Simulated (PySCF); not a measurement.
FH5OSi3, SMILES F[SiH]1[SiH2]O[SiH2]1. Heavy atoms are numbered as in [F:1][SiH:2]1[SiH2:3][O:4][SiH2:5]1. Hydrogens are named by the atom that carries them.

Geometry: PBE-D3(BJ)/def2-SVP. This is a generated structure with no PubChem entry under its InChIKey; it may be hypothetical.

All values below come from r2SCAN/def2-TZVP in PySCF.

ESP charges are fitted to the potential on shells at 1.4 to 2.0 van der Waals radii. Atomic charges (e), one atom of each kind:

```csv
atom,meta-Löwdin,Löwdin,IAO,ESP fit,Mulliken
F1,-0.49,-0.04,-0.53,-0.22,-0.34
Si2 (SiH),0.55,0.07,0.63,0.23,0.35
Si3 (SiH2),0.59,0.12,0.69,[?],0.31
O4,-0.81,-0.07,-0.88,[?],-0.48
H on Si2,-0.08,-0.03,-0.11,[?],-0.03
H on Si3,-0.09,-0.04,-0.12,-0.05,-0.03
```

Q: Complete the blanks. (Estimate from the structure and the level; the computed values follow.)

A: 
- Si3 (SiH2), ESP fit: 0.25
- O4, ESP fit: -0.31
- H on Si2, ESP fit: -0.04

Q: Give the Mayer and Wiberg (Löwdin basis) orders of the bonds. (Estimate from the structure and the level; the computed values follow.)

A: 
```
bond     Mayer  Wiberg
-------  -----  ------
F1–Si2    1.04    1.67
Si2–Si3   0.90    1.06
Si3–O4    1.07    1.47
Si2–Si5   0.90    1.06
O4–Si5    1.07    1.47
```
